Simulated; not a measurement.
`[SiH3]C[SeH]` + `CBC` → `CBC[SeH]` + `C[SiH3]` at 600 K and 1 bar (formal exchange of groups at the Se–C bond).

Gas-phase electronic energies from the program, PBE0-D4/def2-TZVP geometries. CCSD(T)/CBS is the MP2 limit (def2-TZVPP, def2-QZVPP) plus CCSD(T) − MP2 in def2-TZVPP, frozen cores. This one scheme is used for every species. For Se outer-core shells are correlated without core-valence functions, which leaves a few kJ/mol of doubt a bond. Scalar relativity is left out up to krypton. Each species was taken in one conformer, which may not be the lowest. Close contacts that the SMILES don't draw, and that count in the energies: Se···B 2.35 Å in `CBC[SeH]`.

```json
{"species": "`[SiH3]C[SeH]`", "CCSD(T)/CBS energy (Eh)": "-2731.43590", "H − E (kJ/mol)": "208.8", "S (J/(mol·K))": "398.2"}
{"species": "`CBC`", "CCSD(T)/CBS energy (Eh)": "-105.11307", "H − E (kJ/mol)": "269.5", "S (J/(mol·K))": "357.3"}
{"species": "`CBC[SeH]`", "CCSD(T)/CBS energy (Eh)": "-2505.82004", "H − E (kJ/mol)": "280.6", "S (J/(mol·K))": "413.4"}
{"species": "`C[SiH3]`", "CCSD(T)/CBS energy (Eh)": "-330.73916", "H − E (kJ/mol)": "199.7", "S (J/(mol·K))": "315.0"}
```

H − E and S are ideal-gas, rigid-rotor, harmonic terms from PBE0-D4/def2-TZVP, for one conformer and one mirror image of each species. 1 Eh = 2625.50 kJ/mol, R = 8.31446 J/(mol·K).

Task: By hand: ΔE, ΔH, ΔS and ΔG.

Result: ΔE = (-2505.82004) + (-330.73916) − (-2731.43590) − (-105.11307) = -0.01023 Eh = -26.9 kJ/mol. Δ(H − E) = 280.6 + 199.7 − 208.8 − 269.5 = 2.0, so ΔH = -24.9 kJ/mol. ΔS = 413.4 + 315.0 − 398.2 − 357.3 = -27.1 J/(mol·K). ΔG = -24.9 − 600 × (-27.1)/1000 = -8.6 kJ/mol.

Task: By hand: the equilibrium constant, and the temperature at which ΔG would vanish if ΔH and ΔS stayed fixed.

Result: log₁₀ K = −ΔG/(RT ln 10) = 0.7. ΔG = 0 at ΔH/ΔS = 919 K.

TΔS isn't small against ΔH here. A doubt of 5 kJ/mol in ΔE shifts log₁₀ K by 0.4 here. Other conformers and mirror images would add mixing entropy, several J/(mol·K) or more a flexible species. These are equilibria of isolated gas molecules and say nothing of rates. Largest T1 diagnostic: 0.010 (customary marks: 0.02 for closed shells, 0.045 for open ones).

Wall-clock times of runs on species here (8 to 11 atoms): PBE0-D4/def2-TZVPP single point (4 runs), 0.7 to 3.9 s each; MP2/def2-QZVPP single point (3 runs), 21 to 27 s each; PBE0-D4/def2-TZVP relaxation (4 runs), 2.9 to 37 s each; CCSD(T)/def2-TZVPP single point (4 runs), 3.9 s to 2.2 min each; PBE0-D4/def2-TZVP vibrational analysis (4 runs), 18 s to 2.4 min each. They ran on 2 to 4 threads of Arm Neoverse V1 or Arm Neoverse V2 (where recorded). Some hosts were shared, so the times are rough. The program was a development build.
